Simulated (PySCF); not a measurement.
Someone meant to run BLYP/6-31G run with PySCF on C2H4O2, charge -1, doublet, at a GFN2-xTB geometry (a state made from the parent by changing its charge; the spin is typed, not shown lowest) (in this run its highest filled SCF level lies above zero, so its values depend strongly on the basis, on diffuse functions most of all).

Input for PySCF:
```python
from pyscf import gto, scf, dft

mol = gto.M(
    atom='''
C    -1.36059689   -0.36123287    0.11215440
C     0.00602229    0.30941750    0.05000233
O     0.96225085   -0.51607756    0.83658123
O     0.47334909    0.80425830   -1.05068424
H    -2.10577931    0.30955893   -0.31843029
H    -1.41225148   -1.32002693   -0.43922690
H    -1.62321406   -0.56690330    1.15273752
H     1.78389279   -0.41718237    0.34480342
''',
    basis='6-31g',
    charge=-1,
    spin=1,
    verbose=5,
)

mf = dft.UKS(mol)
mf.xc = 'blyp'
mf.disp = 'd3-bj'
mf.kernel()
```

It wrote (shortened):

```
direct_scf_tol = 1e-13
number electrons alpha = 17  beta = 16
XC library pyscf.dft.libxc version 7.1.2
    S. Lehtola, C. Steigemann, M. J. T. Oliveira, and M. A. L. Marques,  SoftwareX 7, 1–5 (2018)
XC functionals = blyp
    A. D. Becke,  Phys. Rev. A 38, 3098 (1988)
    C. Lee, W. Yang, and R. G. Parr,  Phys. Rev. B 37, 785 (1988)
    B. Miehlich, A. Savin, H. Stoll, and H. Preuss,  Chem. Phys. Lett. 157, 200 (1989)
radial grids:
    Treutler-Ahlrichs [JCP 102, 346 (1995); DOI:10.1063/1.469408] (M4) radial grids

becke partition: Becke, JCP 88, 2547 (1988); DOI:10.1063/1.454033
pruning grids: <function nwchem_prune>
grids dens level: 3
symmetrized grids: False
atomic radii adjust function: <function treutler_atomic_radii_adjust>
small_rho_cutoff = 0
Set gradient conv threshold to 3.16228e-05
atom C rad-grids = 75, ang-grids = [ 50  50  50  50  50  50  50  50  50  50  50  50  50  50  50  50  50  50
  50  50  50  50  86  86  86  86  86  86  86  86  86  86 266 266 266 266
 266 266 302 302 302 302 302 302 302 302 302 302 302 302 302 302 302 302
 302 302 302 302 266 266 266 266 266 266 266 266 266 266 266 266 266 266
 266 266 266]
atom O rad-grids = 75, ang-grids = [ 50  50  50  50  50  50  50  50  50  50  50  50  50  50  50  50  50  50
  50  50  50  50  50  86  86  86  86  86  86  86  86  86 266 266 266 266
 266 266 266 302 302 302 302 302 302 302 302 302 302 302 302 302 302 302
 302 302 302 302 302 266 266 266 266 266 266 266 266 266 266 266 266 266
 266 266 266]
atom H rad-grids = 50, ang-grids = [ 50  50  50  50  50  50  50  50  50  50  50  50  50  50  50  86  86  86
  86 266 266 266 266 266 302 302 302 302 302 302 302 302 302 302 302 302
 302 266 266 266 266 266 266 266 266 266 266 266 266 266]
tot_boxes 2160, boxes in each direction [13 10 10]
Padding 0 grids
tot grids = 95632
nelec by numeric integration = [15.98630351 15.98630351]
E1 = -540.1308628852337  E2 = 194.74184570491596  Ecoul = 223.81576625618774  Exc = -29.07392055127179
Traceback (most recent call last):
  File "input.py", line 23, in <module>
  File "<string>", line 2, in kernel
  File "site-packages/pyscf/scf/hf.py", line 2099, in scf
  File "site-packages/pyscf/scf/hf.py", line 133, in kernel
  File "site-packages/pyscf/scf/hf.py", line 311, in energy_tot
  File "site-packages/pyscf/scf/dispersion.py", line 256, in check_disp
ValueError: Unknown dispersion version d3-bj.
```

### Question
Find the mistake and give the fix.

### Answer
The dispersion key is misspelt. The program stops before any SCF cycle: `ValueError: Unknown dispersion version d3-bj.`. Mend: drop it, as the mended run does, or spell it d3bj.
```diff
 mf.xc = 'blyp'
-mf.disp = 'd3-bj'
 mf.kernel()
```
The mended run converges to -228.87563 Eh.
